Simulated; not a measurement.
Results of a calculation; reference values are marked as such.
Kinetic energies: the exact non-interacting value of the Kohn-Sham orbitals and orbital-free approximations, as 100 (|E| - |E exact|)/|E exact|, negative where the magnitude is too small. Species: Sr [Kr] 5s2; Cf36+ [Kr] 4d10 4f14 5s2; Se4+ [Ar] 3d10 4s2. Code: a radial shooting solver on a logarithmic mesh with Libxc functionals. Model: non-relativistic Kohn-Sham, PBE, spin-polarised, spherical densities, point nucleus. Every spin shell is full or empty, so the densities are truly spherical. Functionals are evaluated on that one density, not self-consistently.

functional            Sr    Cf36+     Se4+
exact (hartree)  3131.29  29201.7  2395.98
Thomas-Fermi       -5.76    -4.38    -6.03
von Weizsacker    -54.48   -66.06   -52.59
TF + vW           +39.76   +29.56   +41.38
TF + vW/9          -0.70    -0.61    -0.76
TF + vW/5          +3.34    +2.41    +3.45
LC94               +0.06    +0.07    0.00
APBEK              +0.13    +0.09    +0.08
Perdew 92          -0.69    -0.60    -0.75
Thakkar            -0.48    -0.78    -0.50
Pearson            -1.02    -0.77    -1.14
LKT               +21.34   +15.28   +22.36
PG1               +16.84   +11.93   +17.69
DePristo-Kress     -0.06    -0.16    -0.11
Ernzerhof          -0.37    -0.40    -0.40

Cost: 3 timed runs behind this needed 0.43 to 0.49 s of wall time each, on one thread (processor not recorded).
